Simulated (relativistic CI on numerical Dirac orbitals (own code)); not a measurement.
# Energy levels of Sg87+

Method of calculation: Dirac-Coulomb-Breit CI, KLI orbitals optimised for each configuration, model QED, unscaled Slater integrals (own radial code, finite nucleus).

CI space (outside the closed core [Ne]): 3s2.3p6.3d, 3s2.3p5.3d2, 3s.3p6.3d2, 3s2.3p6.4s, 3s2.3p6.4p, 3s2.3p6.4d, 3s2.3p5.3d.4s, 3s2.3p6.4f, 3s2.3p5.3d.4p, 3s2.3p5.3d.4d, 3s2.3p5.3d.4f, 3s.3p6.3d.4s, 3s2.3p6.5s, 3s2.3p6.5p, 3s2.3p6.5d, 3s.3p6.3d.4p, 3s2.3p6.5f, 3s2.3p6.5g, 3p6.3d2.4p, 3s.3p6.3d.4d, 3s.3p6.4s2, 3p6.3d3, 3p5.3d4, 3p5.3d3.4s, 3p6.3d2.4s, 3p5.3d2.4s2. Double excitations out of closed p, d and f shells are left out; levels of such configurations are missing from the list, as are those of other unlisted configurations, and high levels can miss mixing partners. These lack a partner that the ground configuration has and come out too high: 3s2.3p5.3d.4p, 3s2.3p5.3d.4d, 3s2.3p5.3d.4f.

The lowest level is 3s2.3p6.3d 2D_3/2, with 100 % of that term; Hund's rules for 3s2.3p6.3d give 2D with J = 3/2, in agreement.

```
No.  Configuration  Term     J  E (10³ cm⁻¹)    %  Lifetime (s)
  1     3s2.3p6.3d    2D   3/2           0.0  100              
  2     3s2.3p6.3d    2D   5/2        3287.7  100      2.69e-09
  3    3p5.3d2(3F)   4D°   3/2        3314.6   33      1.20e-10
  4    3p5.3d2(3F)   4D°   1/2        3383.6   74      1.66e-11
  5    3p5.3d2(3F)   4F°   5/2        3402.3   31      3.29e-11
  6    3p5.3d2(3F)   2G°   7/2        3408.7   36      3.74e-03
  7    3p5.3d2(1S)   2P°   3/2        3749.9   38      6.77e-11
  8    3p5.3d2(3F)   4D°   5/2        6516.3   48      8.33e-10
  9    3p5.3d2(3F)   4G°   9/2        6550.5   69      1.89e-09
 10    3p5.3d2(3F)   4F°   7/2        6609.4   49      3.34e-11
 11    3p5.3d2(3F)   4D°   3/2        6673.3   49      8.07e-12
 12    3p5.3d2(1G)   2H°  11/2        6678.4   77      4.49e-06
 13    3p5.3d2(3P)   4P°   5/2        6686.8   40      2.42e-11
 14    3p5.3d2(3F)   2G°   7/2        6710.5   42      1.62e-10
 15    3p5.3d2(3P)   2S°   1/2        6814.4   37      1.38e-10
 16    3p5.3d2(1G)   2G°   7/2        6861.1   36      6.62e-11
 17    3p5.3d2(3P)   4D°   5/2        6888.3   51      5.59e-11
 18    3p5.3d2(1G)   2G°   9/2        6913.4   66      8.62e-08
 19    3p5.3d2(3P)   4S°   3/2        6945.2   39      6.14e-11
 20    3p5.3d2(3F)   2D°   3/2        7179.1   48      1.62e-13
 21    3p5.3d2(1G)   2F°   5/2        7238.2   80      1.46e-13
 22    3p5.3d2(3P)   2P°   1/2        7310.1   74      1.39e-13
 23    3p5.3d2(3F)   4G°  11/2        9818.7   77      1.43e-09
 24    3p5.3d2(1D)   2D°   5/2        9941.9   53      8.25e-11
 25    3p5.3d2(3F)   4F°   9/2        9960.1   53      1.35e-09
 26    3p5.3d2(1D)   2F°   7/2       10014.9   51      1.33e-12
 27    3p5.3d2(1D)   2P°   1/2       10117.4   60      1.96e-10
 28    3p5.3d2(3F)   2F°   7/2       10288.8   48      4.43e-13
 29    3p5.3d2(1S)   2P°   3/2       10420.7   50      4.00e-12
 30    3p5.3d2(3F)   2D°   5/2       10549.4   59      1.23e-13
 31    3p5.3d2(1S)   2P°   3/2       10570.1   62      1.60e-13
 32    3p5.3d2(3F)   4G°   5/2       20512.6   49      4.68e-14
 33    3p5.3d2(1S)   2P°   1/2       21097.4   53      1.45e-14
 34    3p5.3d2(3F)   2D°   3/2       21136.2   48      7.20e-15
 35    3p5.3d2(3F)   4G°   7/2       23709.2   50      2.81e-12
 36     3s.3d2(3F)    4F   3/2       23730.5   71      6.70e-15
 37    3s2.3p5.3d2   2D°   5/2       23741.4   24      3.14e-13
 38    3p5.3d2(3P)   4D°   3/2       23822.0   40      8.36e-13
 39     3s.3d2(3F)    4F   5/2       23862.0   35      6.57e-15
 40    3p5.3d2(3P)   4P°   1/2       23867.9   49      1.11e-11
 41    3p5.3d2(1G)   2H°   9/2       23879.6   56      1.11e-11
 42     3s.3d2(3P)    4P   1/2       24144.0   46      6.62e-15
 43    3p5.3d2(3F)   2D°   5/2       24252.1   32      1.12e-14
 44    3p5.3d2(1G)   2F°   7/2       24303.9   53      1.18e-14
 45    3p5.3d2(3P)   2P°   3/2       24388.0   38      1.10e-14
 46     3s.3d2(3F)    4F   7/2       26970.7   84      6.64e-15
 47     3s.3d2(3F)    4F   5/2       27013.7   56      6.70e-15
 48    3p5.3d2(3F)   4D°   7/2       27025.0   41      6.34e-12
 49     3s.3d2(3P)    4P   3/2       27108.4   83      6.70e-15
 50    3p5.3d2(3F)   2G°   9/2       27116.2   41      1.09e-11
 51    3p5.3d2(1D)   2P°   3/2       27174.7   30      9.99e-12
 52     3s.3d2(1G)    2G   9/2       27175.6   76      6.59e-15
 53    3p5.3d2(1D)   2F°   5/2       27226.1   39      1.05e-11
 54     3s.3d2(3F)    2F   5/2       27231.3   56      6.62e-15
 55     3s.3d2(1G)    2G   7/2       27296.0   75      6.70e-15
 56     3s.3d2(3P)    2P   3/2       27342.4   54      6.64e-15
 57     3s.3d2(3P)    2P   1/2       27418.9   68      6.63e-15
 58    3p5.3d2(1S)   2P°   1/2       27522.4   71      5.97e-12
 59     3s.3d2(3F)    4F   9/2       30256.8   76      6.65e-15
 60     3s.3d2(1D)    2D   5/2       30446.4   49      6.66e-15
 61     3s.3d2(3F)    2F   7/2       30541.6   63      6.71e-15
 62     3s.3d2(1D)    2D   3/2       30611.7   45      6.70e-15
 63     3s.3d2(1S)    2S   1/2       30829.1   63      6.68e-15
 64     3s2.3p6.4s    2S   1/2       38021.7  100      1.37e-12
 65     3s2.3p6.4p   2P°   1/2       39269.4  100      8.74e-15
 66  3s2.3p5.3d.4s   4P°   1/2       41159.9   79      2.17e-14
 67  3s2.3p5.3d.4s   4P°   3/2       41311.9   50      7.30e-14
 68  3s2.3p5.3d.4s   2F°   7/2       41322.3   52      1.59e-12
 69  3s2.3p5.3d.4s   2P°   1/2       41346.1   56      6.11e-15
 70  3s2.3p5.3d.4s   2F°   5/2       41346.7   39      1.04e-14
```

Energies count from the lowest computed level; ° marks odd parity; lifetimes are radiative, by E1, M1, E2, M2, E3 decay to levels of this space only. Percentages are summed over parent terms; the parents shown are those of the largest component, closed shells are left out there.

The mean weight of the leading LS term, summed over parents, in these 70 levels is 56 %, and that of the leading jj configuration (from the same eigenvectors) 100 %, so jj coupling describes them better and the LS labels are nominal.

At this charge energies of transitions that change n are usually good to better than 1 %, and those within a shell (Δn = 0) to a few per cent.

LS names give the leading component of a level, which can be under half, so a name can repeat, a term be missing and a line seem to break the LS rules.

Timing: the run behind this took 1.9 s (wall time) on one thread of Intel Xeon Platinum 8488C (Sapphire Rapids). The host was shared, so the time is rough.
